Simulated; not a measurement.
`CN[SiH](N)N`, charge 0, multiplicity 1.

Q: Give a relaxed structure at PBE0-D4/def2-TZVP. (An estimate is asked.)

A: the program gave:
Z-matrix (Å, degrees):
```
C
N 1 1.445
H 1 1.098 2 113.1
H 1 1.096 2 111.5 3 -121.6
H 1 1.091 2 109.2 3 119.6
Si 2 1.709 1 126.7 3 -97.9
H 2 1.008 1 113.9 3 59.6
N 6 1.717 2 103.5 1 -171.2
N 6 1.715 2 105.4 1 -41.1
H 6 1.493 2 119.5 1 74.2
H 8 1.007 6 119.8 2 -156.7
H 8 1.007 6 121.2 2 56.4
H 9 1.007 6 121.9 2 -54.8
H 9 1.006 6 120.1 2 155.4
```
This is one stationary point; other conformers may exist.

Wall-clock time of a run on this molecule (14 atoms): PBE0-D4/def2-TZVP relaxation, 34 s. It ran on 4 threads of Arm Neoverse V1. The host was shared with other jobs. The program was a development build.
